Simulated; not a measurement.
Species: Th III. Configuration: [Rn] 5f1 6d1. All-electron calculation, Dirac Kohn-Sham, BLYP, spin-unpolarised, spherical densities, point nucleus; open shells fill j = l - 1/2 first. Program: a radial shooting solver on a logarithmic mesh with Libxc functionals.

Unscreened Slater integrals over Kohn-Sham orbitals (cm^-1). Large and small components are both included. Empty in this configuration: 6d5/2.

integral          value
F0(5f5/2,5f5/2)  122110
F2(5f5/2,5f5/2)   58784
F4(5f5/2,5f5/2)   37601
F0(5f5/2,6d3/2)   82651
F2(5f5/2,6d3/2)   31447
G1(5f5/2,6d3/2)   24290
G3(5f5/2,6d3/2)   16942
F0(5f5/2,6p3/2)  107580
F2(5f5/2,6p3/2)   50299
G2(5f5/2,6p3/2)   37831
G4(5f5/2,6p3/2)   27095
F0(5f5/2,6p1/2)  116190
G2(5f5/2,6p1/2)   45900
F0(5f5/2,6d5/2)   80242
F2(5f5/2,6d5/2)   29650
F4(5f5/2,6d5/2)   16746
G1(5f5/2,6d5/2)   21908
G3(5f5/2,6d5/2)   15459
G5(5f5/2,6d5/2)   11381
F0(6d3/2,6d3/2)   69462
F2(6d3/2,6d3/2)   37069
F0(6d3/2,6p3/2)   80096
F2(6d3/2,6p3/2)   38841
G1(6d3/2,6p3/2)   43715
G3(6d3/2,6p3/2)   27341
F0(6d3/2,6p1/2)   82475
G1(6d3/2,6p1/2)   34870
F0(6d3/2,6d5/2)   68187
F2(6d3/2,6d5/2)   36365
G2(6d3/2,6d5/2)   36302
G4(6d3/2,6d5/2)   24237
F0(6p3/2,6p3/2)  100250
F2(6p3/2,6p3/2)   54839
F0(6p3/2,6p1/2)  105990
G2(6p3/2,6p1/2)   55097
F0(6p3/2,6d5/2)   77968
F2(6p3/2,6d5/2)   36893
G1(6p3/2,6d5/2)   39921
G3(6p3/2,6d5/2)   25046
F0(6p1/2,6p1/2)  113330
F0(6p1/2,6d5/2)   80099
G3(6p1/2,6d5/2)   19723
F0(6d5/2,6d5/2)   66998
F2(6d5/2,6d5/2)   35794
F4(6d5/2,6d5/2)   23896

Run time: the calculation behind this needed 0.3 s on one thread (processor not recorded).
